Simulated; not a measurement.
Q: Calculated with a radial shooting solver on a logarithmic mesh with Libxc functionals: scalar-relativistic Kohn-Sham, exchange-only LDA, spin-polarised, spherical densities, finite nucleus; open shells are filled with parallel spins first (spin-orbit coupling, left out, can overturn this in heavy ions); Fermi nuclear charge, rms radius of each element as measured or else 0.836 A^(1/3) + 0.57 fm. Response by self-consistent Sternheimer equations with the Hartree and adiabatic exchange-only LDA kernel, the relativistic mass of each level held fixed and spin-orbit coupling left out. For heavy and open-shell atoms this level of theory can miss by tens of per cent. Estimate the static dipole polarisabilities of Cm ([Rn] 5f7 6d1 7s2) and Ac+ ([Rn] 7s2) and the C6 coefficients of the three pairs.

A: alpha = 144.9 and 100.4 bohr^3; C6 = 2214 (Cm-Cm), 1773 (Cm-Ac+), 1434 (Ac+-Ac+) hartree bohr^6.

Timing: of two timed runs behind this, the shorter took 2.2 s of wall time and the longer 2.6 s, on one thread (processor not recorded).
